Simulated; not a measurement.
Species: CH$_{6}$NSi, SMILES `C[N+][SiH3]` (charge 1, multiplicity 3).

**Question.** Give a relaxed geometry from B3LYP-D3(BJ)/def2-TZVP.

**Answer.** This is not unique; one that fits is the end point of this relaxation (other conformers can exist; outside a Z-matrix the atoms follow the SMILES, hydrogens last).
Cartesian coordinates (Å) in one orientation:
```xyz
9

C      1.524     0.179    -0.075
N      0.167     0.019     0.036
Si    -1.616    -0.190     0.183
H      1.756     1.113    -0.615
H      1.964    -0.668    -0.630
H      1.987     0.224     0.926
H     -1.977     0.862     1.149
H     -2.074     0.033    -1.199
H     -1.731    -1.573     0.676
```
